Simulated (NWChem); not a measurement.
System: InPH₆; SMILES of its parts P.[InH3]

The following NWChem deck was run.

```
start job
memory heap 200 mb stack 900 mb global 1100 mb
geometry units angstroms noautoz
  In     0.001318    -0.790698    -0.026833
  H      1.549587    -0.904367     0.758513
  H     -1.447612    -0.893637     0.930915
  H     -0.098787    -1.023766    -1.748260
  P      0.002280     2.031979    -0.163019
  H      1.034586     2.703395    -0.868990
  H      0.068471     2.793716     1.032848
  H     -1.097424     2.707647    -0.753713
end
basis spherical
  * library def2-svp
end
ecp
  In library def2-ecp
end
dft
  xc xtpss03 ctpss03
  iterations 150
  mulliken
end
task dft energy
```

Excerpt of the output:

```
             Northwest Computational Chemistry Package (NWChem) 7.3.0
             --------------------------------------------------------

 C3  symmetry detected

                             Geometry "geometry" -> ""
                             -------------------------

 Output coordinates in angstroms (scale by  1.889725989 to convert to a.u.)

  No.       Tag          Charge          X              Y              Z
 ---- ---------------- ---------- -------------- -------------- --------------
    1 In                  49.0000     0.00000000     0.00000000     0.75040457
    2 H                    1.0000     1.20667496     1.24445439     0.90047054
    3 H                    1.0000    -1.68106660     0.42278398     0.90047054
    4 H                    1.0000     0.47439164    -1.66723837     0.90047054
    5 P                   15.0000     0.00000000     0.00000000    -2.07555598
    6 H                    1.0000     1.19652528    -0.29641465    -2.77929861
    7 H                    1.0000    -0.34156003     1.18442862    -2.77929861
    8 H                    1.0000    -0.85496526    -0.88801397    -2.77929861

 Effective nuclear repulsion energy (a.u.)     229.2423747176

      Symmetry information
      --------------------

 Group name             C3
 Group number              5
 Group order               3
 No. of unique centers     4

                                 NWChem DFT Module
                                 -----------------

 Summary of "ao basis" -> "ao basis" (spherical)
 ------------------------------------------------------------------------------
       Tag                 Description            Shells   Functions and Types
 ---------------- ------------------------------  ------  ---------------------
 In                         def2-svp                10       26   4s4p2d
 H                          def2-svp                 3        5   2s1p
 P                          def2-svp                 8       18   4s3p1d

      Symmetry analysis of basis
      --------------------------

        a          28
        e+         23
        e-         23

  Rotation of axis

            General Information
            -------------------
          SCF calculation type: DFT
          Wavefunction type:  closed shell.
          No. of atoms     :     8
          No. of electrons :    42
           Alpha electrons :    21
            Beta electrons :    21
          Charge           :     0
          Spin multiplicity:     1
          Use of symmetry is: on ; symmetry adaption is: on
          Maximum number of iterations: 150
          AO basis - number of functions:    74
                     number of shells:    36
          Convergence on energy requested:  1.00D-06
          Convergence on density requested:  1.00D-05
          Convergence on gradient requested:  5.00D-04

              XC Information
              --------------
                  TPSS metaGGA Exchange Functional  1.000
             TPSS03 metaGGA Correlation Functional  1.000

             Grid Information
             ----------------
          Grid used for XC integration:  medium
          Radial quadrature: Mura-Knowles
          Angular quadrature: Lebedev.
          Tag              B.-S. Rad. Rad. Pts. Rad. Cut. Ang. Pts.
          ---              ---------- --------- --------- ---------
          In                  1.55      123          11.0       590
          H                   0.35       45          12.0       434
          P                   1.00       88          11.0       590
          Grid pruning is: on
          Number of quadrature shells:   301
          Spatial weights used:  Erf1

      Superposition of Atomic Density Guess
      -------------------------------------

 Sum of atomic energies:        -561.58363627

      Non-variational initial energy
      ------------------------------

 Total energy =    -533.105826
 1-e energy   =   -1034.434894
 2-e energy   =     388.171252
 HOMO         =      -0.325207
 LUMO         =       0.031904

      Symmetry analysis of molecular orbitals - initial
      -------------------------------------------------

  Numbering of irreducible representations:

     1 a           2 e+          3 e-

  Orbital symmetries:

     1 a           2 a           3 e+          4 e+          5 a
     6 a           7 e+          8 e+          9 a          10 a
    11 e+         12 e+         13 e+         14 e+         15 a
    16 a          17 e+         18 e+         19 e+         20 e+
    21 a          22 a          23 a          24 e+         25 e+
    26 e+         27 e+         28 a          29 a          30 e+
    31 e+

     ---------------------------------------------
      Total Density - Mulliken Population Analysis
     ---------------------------------------------

    Atom       Charge   Shell Charges
 -----------   ------   -------------------------------------------------------
    1 In  21    20.59   2.60 -0.60  0.81  0.40  3.22  2.77  0.93  0.43  9.69  0.35
    2 H    1     1.23   0.69  0.53  0.01
    3 H    1     1.23   0.69  0.53  0.01
    4 H    1     1.23   0.69  0.53  0.01
    5 P   15    14.95   2.00  1.99  1.12  0.48  5.94  1.38  1.98  0.06
    6 H    1     0.93   0.64  0.27  0.02
    7 H    1     0.93   0.64  0.27  0.02
    8 H    1     0.93   0.64  0.27  0.02

   convergence    iter        energy       DeltaE   RMS-Dens  Diis-err
 ---------------- ----- ----------------- --------- --------- ---------
 d= 0,ls=0.0,diis     1   -534.8542527723 -6.48D+02  1.05D-02  1.72D-01
 d= 0,ls=0.0,diis     2   -534.8813356456 -2.71D-02  4.57D-03  3.25D-02
 d= 0,ls=0.0,diis     3   -534.8866772816 -5.34D-03  1.55D-03  7.90D-03
 d= 0,ls=0.0,diis     4   -534.8881026199 -1.43D-03  2.31D-04  2.24D-04
 d= 0,ls=0.0,diis     5   -534.8881425487 -3.99D-05  4.53D-05  1.21D-05
  Resetting Diis
 d= 0,ls=0.0,diis     6   -534.8881450335 -2.48D-06  1.04D-05  2.48D-07
 d= 0,ls=0.0,diis     7   -534.8881450791 -4.56D-08  5.18D-06  3.32D-08

         Total DFT energy =     -534.888145079138
      One electron energy =    -1035.446353515189
           Coulomb energy =      429.443363400616
    Exchange-Corr. energy =      -42.042970014745
 Nuclear repulsion energy =      113.157815050180

 Numeric. integr. density =       41.999993229688

                  Occupations of the irreducible representations
                  ----------------------------------------------

                     irrep           alpha         beta
                     --------     --------     --------
                     a                 9.0          9.0
                     e+               12.0         12.0
                     e-                0.0          0.0

                       DFT Final Molecular Orbital Analysis
                       ------------------------------------

 Vector   19  Occ=2.000000D+00  E=-2.832381D-01  Symmetry=a
              MO Center= -5.5D-16,  3.5D-15, -9.4D-01, r^2= 4.0D+00
   Bfn.  Coefficient  Atom+Function         Bfn.  Coefficient  Atom+Function
  ----- ------------  ---------------      ----- ------------  ---------------
    54      0.406265  5 P  pz                51      0.330062  5 P  pz
    44      0.284751  5 P  s                 45      0.272164  5 P  s
     3     -0.259109  1 In s                 48     -0.186188  5 P  pz
    43      0.177463  5 P  s                  1      0.159228  1 In s
    13     -0.147235  1 In pz                19     -0.141730  1 In d  0

 Vector   20  Occ=2.000000D+00  E=-2.402643D-01  Symmetry=e+
              MO Center=  1.7D-02,  5.9D-01,  8.2D-01, r^2= 3.2D+00
   Bfn.  Coefficient  Atom+Function         Bfn.  Coefficient  Atom+Function
  ----- ------------  ---------------      ----- ------------  ---------------
    27      0.336184  2 H  s                 11      0.302824  1 In px
    32     -0.281135  3 H  s                 28      0.232256  2 H  s
    33     -0.194230  3 H  s                 17     -0.149781  1 In d -2
    12      0.139049  1 In py                14      0.110091  1 In px
     8     -0.104673  1 In px                 5     -0.097436  1 In px

 Vector   21  Occ=2.000000D+00  E=-2.402643D-01  Symmetry=e+
              MO Center= -1.7D-02, -5.9D-01,  8.2D-01, r^2= 3.2D+00
   Bfn.  Coefficient  Atom+Function         Bfn.  Coefficient  Atom+Function
  ----- ------------  ---------------      ----- ------------  ---------------
    37      0.356409  4 H  s                 12     -0.302824  1 In py
    38      0.246232  4 H  s                 32     -0.225878  3 H  s
    33     -0.156047  3 H  s                 21      0.149781  1 In d  2
    11      0.139049  1 In px                27     -0.130531  2 H  s
    15     -0.110091  1 In py                 9      0.104673  1 In py

 Vector   22  Occ=0.000000D+00  E=-3.129983D-02  Symmetry=a
              MO Center= -2.1D-14, -2.4D-14,  1.4D-01, r^2= 7.5D+00
   Bfn.  Coefficient  Atom+Function         Bfn.  Coefficient  Atom+Function
  ----- ------------  ---------------      ----- ------------  ---------------
    45      1.107793  5 P  s                 16      0.753429  1 In pz
    13      0.459345  1 In pz                61     -0.411712  6 H  s
    66     -0.411712  7 H  s                 71     -0.411712  8 H  s
    44      0.340380  5 P  s                 43      0.222688  5 P  s
     4     -0.190353  1 In s                 10     -0.127081  1 In pz

[...]
```

Level: TPSS/def2-SVP with def2 effective core potentials on In. Structure relaxed at the PBE0/def2-SVP level. def2 effective core potentials on In; no spin-orbit coupling.
